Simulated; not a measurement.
At12+, 73 electrons, occupied as [Xe] 4f14 5d3 6s2 (not the ground configuration).

All-electron calculation, scalar-relativistic Kohn-Sham, BLYP, spin-polarised, spherical densities, finite nucleus; open shells are filled with parallel spins first (spin-orbit coupling, left out, can overturn this in heavy ions); Fermi nuclear charge, rms radius 5.5391 fm. Program: a radial shooting solver on a logarithmic mesh with Libxc functionals.

Energy parts (eV):
total: -620804.94
kinetic: 708964.19
electron-nucleus: -1538914.16
Hartree: 220128.48
exchange-correlation: -10983.45

Orbitals (lengths in bohr, moments of r in powers of bohr; r(90%) holds 90 % of the orbital's charge):
| orbital | occ. | eigenvalue (eV) | <1/r> | r(90%) | <r^4> |
|---|---|---|---|---|---|
| 1s up | 1 | -96094.71 | 107.2 | 0.0281 | 2.954e-07 |
| 1s down | 1 | -96094.71 | 107.2 | 0.0281 | 2.954e-07 |
| 2s up | 1 | -17611.02 | 25.21 | 0.100 | 0.00004196 |
| 2s down | 1 | -17610.47 | 25.21 | 0.100 | 0.00004196 |
| 2p up | 3 | -15019.64 | 21.86 | 0.0961 | 0.00003567 |
| 2p down | 3 | -15019.18 | 21.86 | 0.0961 | 0.00003567 |
| 3s up | 1 | -4466.770 | 9.339 | 0.243 | 0.001494 |
| 3s down | 1 | -4466.542 | 9.340 | 0.243 | 0.001494 |
| 3p up | 3 | -3731.149 | 8.376 | 0.252 | 0.001696 |
| 3p down | 3 | -3730.898 | 8.376 | 0.252 | 0.001695 |
| 3d up | 5 | -3013.938 | 7.837 | 0.237 | 0.001301 |
| 3d down | 5 | -3013.530 | 7.837 | 0.237 | 0.001301 |
| 4s up | 1 | -1221.215 | 4.046 | 0.519 | 0.03167 |
| 4s down | 1 | -1220.685 | 4.045 | 0.519 | 0.03166 |
| 4p up | 3 | -979.7929 | 3.620 | 0.561 | 0.04271 |
| 4p down | 3 | -979.2875 | 3.619 | 0.561 | 0.04265 |
| 4d up | 5 | -710.6765 | 3.265 | 0.601 | 0.05553 |
| 4d down | 5 | -710.0786 | 3.266 | 0.601 | 0.05532 |
| 4f up | 7 | -416.0764 | 2.903 | 0.649 | 0.07525 |
| 4f down | 7 | -415.3678 | 2.906 | 0.647 | 0.07431 |
| 5s up | 1 | -398.6707 | 1.798 | 1.08 | 0.5947 |
| 5s down | 1 | -395.6521 | 1.806 | 1.08 | 0.5904 |
| 5p up | 3 | -324.6413 | 1.586 | 1.20 | 0.9093 |
| 5p down | 3 | -321.2103 | 1.591 | 1.20 | 0.9085 |
| 5d up | 3 | -238.3118 | 1.347 | 1.40 | 1.647 |
| 5d down | 0 | -234.7755 | 1.346 | 1.40 | 1.672 |
| 6s up | 1 | -182.8829 | 0.9238 | 2.02 | 7.459 |
| 6s down | 1 | -181.1884 | 0.9145 | 2.03 | 7.647 |
| 6p up | 0 | -156.3983 | 0.8240 | 2.25 | 11.46 |
| 6p down | 0 | -155.1564 | 0.8166 | 2.27 | 11.75 |
| 7s up | 0 | -106.5463 | 0.5597 | 3.30 | 54.42 |
| 7s down | 0 | -105.9809 | 0.5571 | 3.31 | 55.40 |

The highest occupied level is 6s down at -181.19 eV. The configuration is held as typed, so some empty levels lie below it. The electron density at the nucleus is 3.81e+06 e/bohr^3 (large components only). The density falls to 0.001 e/bohr^3 at r = 2.61 bohr. Summed over all electrons, <r^2> = 20.69 bohr^2, which gives a Langevin (diamagnetic) susceptibility term of -16.4 x 10^-6 cm^3/mol. The spin density at the nucleus is -10.59 e/bohr^3 (1s -0.73, 2s -7.08, 3s 0.24, 4s 6.84, 5s -36.25, 6s 26.39).

Run time: the calculation behind this needed 0.28 s of wall time on one thread (processor not recorded).
